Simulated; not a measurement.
Reaction (ligand exchange at the Si–F bond): `F[SiH2][SiH3]` + `OCF` → `FCO[SiH2][SiH3]` + H–F

Computed with an electronic-structure code on PBE0-D4/def2-TZVP structures; ΔE is electronic, products minus reactants. CCSD(T)/CBS is the MP2 limit (def2-TZVPP, def2-QZVPP) plus CCSD(T) − MP2 in def2-TZVPP, frozen cores. This one scheme is used for every species. DFT in def2-TZVPP. B3LYP here is the variant with VWN-RPA as its local correlation; programs differ in this. One conformer a species, not always the lowest.

`F[SiH2][SiH3]`:

Cartesian coordinates in Å:
```
F -0.343 -0.221 2.231
Si -0.717 -0.571 0.708
Si 0.720 0.573 -0.746
H -0.595 -2.043 0.539
H -2.133 -0.177 0.488
H 0.588 2.043 -0.567
H 0.345 0.220 -2.143
H 2.133 0.176 -0.510
```

`OCF`:

```xyz
6

O    -0.014   -0.986    0.445
C    -0.158    0.190   -0.241
F     1.045    0.602   -0.781
H     0.483   -0.824    1.252
H    -0.509    1.014    0.391
H    -0.847    0.003   -1.067
```

`FCO[SiH2][SiH3]`:

```xyz
12

F     0.157   -1.647    1.737
C     0.314   -0.283    1.863
O    -0.749    0.377    1.310
Si   -1.191    0.264   -0.293
Si    0.677    0.216   -1.717
H     0.355   -0.051    2.929
H     1.260   -0.030    1.365
H    -2.028   -0.943   -0.523
H    -2.016    1.471   -0.545
H     1.491   -1.010   -1.505
H     1.543    1.406   -1.500
H     0.187    0.230   -3.122
```

H–F:

Cartesian coordinates in Å:
```
F -0.351 0.002 0.297
H 0.351 -0.002 -0.297
```

```csv
level,ΔE (eV)
PBE0-D4,0.46
B3LYP-D4,0.48
PBE,0.54
HF/def2-QZVPP,0.63
```

Task: What does CCSD(T)/CBS give? (Best estimate.)

Result: The calculation gave: +0.45 eV. The listed levels differ from it by 0.01, 0.03, 0.09, 0.18 eV.

Largest T1 diagnostic among the species: 0.013.

The D4 term adds −0.11 eV with B3LYP and −0.06 eV with PBE0; it sums over pairs of atoms, weighted by their polarisabilities, and B3LYP, whose exchange is more repulsive, gets the larger term. In def2-TZVPP, CCSD(T) changes the Hartree–Fock value by −0.17 eV (the triples alone add −0.03 eV) and MP2 changes it by −0.19 eV.

CCSD(T)/CBS has its own doubt, a few kJ/mol and more with outer-core shells, so smaller differences from it don't rank the levels.

Wall-clock times of runs on species here (2 to 12 atoms): CCSD(T)/def2-QZVPP single point, 0.75 s on 2 threads; PBE0-D4/def2-TZVPP single point (4 runs), 0.15 to 3.4 s each on 2 to 4 threads; B3LYP-D4/def2-TZVPP single point (4 runs), 0.25 to 5.5 s each on 2 to 4 threads; MP2/def2-QZVPP single point (3 runs), 4.3 to 29 s each on 2 to 4 threads; CCSD(T)/def2-TZVPP single point (4 runs), 0.25 s to 3.6 min each on 2 to 4 threads; PBE0-D4/def2-TZVP vibrational analysis (3 runs), 1.2 to 40 s each on 2 threads. The processor was Arm Neoverse V1 (where recorded). Some hosts were shared, so the times are rough. The program was a development build.
